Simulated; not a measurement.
Species: neutral mendelevium. Configuration: [Rn] 5f11 7s1 7p3 (not the ground configuration). Method: scalar-relativistic Kohn-Sham, LDA (Slater exchange, Perdew-Wang correlation), spin-polarised, spherical densities, point nucleus; open shells are filled with parallel spins first (spin-orbit coupling, left out, can overturn this in heavy ions); computed with a radial shooting solver on a logarithmic mesh with Libxc functionals.

Radial electron density D(r) = 4 pi r^2 rho(r):

```
   r/bohr * D(r) (the largest magnitude, 204, reaches the edge; | marks zero)
 0.001338 |             *
 0.001571 |               *
 0.001858 |                  *
  0.00218 |                      *
 0.002579 |                         *
 0.003027 |                            *
 0.003581 |                                *
 0.004236 |                                   *
 0.004971 |                                     *
  0.00588 |                                       *
   0.0069 |                                        *
 0.008162 |                                       *
 0.009656 |                                      *
  0.01133 |                                    *
   0.0134 |                                  *
  0.01573 |                                  *
  0.01861 |                                    *
  0.02201 |                                         *
  0.02583 |                                              *
  0.03056 |                                                    *
  0.03586 |                                                      *
  0.04242 |                                                    *
  0.04978 |                                                *
  0.05888 |                                           *
  0.06965 |                                           *
  0.08174 |                                               *
  0.09669 |                                                    *
   0.1135 |                                                    *
   0.1342 |                                             *
   0.1588 |                                    *
   0.1863 |                                  *
   0.2204 |                                     *
   0.2587 |                                       *
    0.306 |                                  *
   0.3591 |                        *
   0.4248 |                *
   0.5025 |              *
   0.5897 |             *
   0.6975 |            *
   0.8186 |         *
   0.9683 |      *
    1.145 |    *
    1.344 |   *
     1.59 | *
    1.866 |*
    2.207 |*
    2.611 *
    3.064 *
    3.625 *
    4.254 *
    5.032 *
    5.905 *
    6.985 *
    8.263 *
    9.697 *
    11.47 *
    13.46 *
```

D(r) has 5 maxima, at r = 0.00696, 0.0367, 0.105, 0.251, 0.540 bohr, and minima at 0.0148, 0.0648, 0.182, 0.531 bohr, inside which lie 1.81, 10.66, 30.34, 64.54 electrons.

Timing: the run behind this took 0.4 s (wall time) on one thread (processor not recorded).
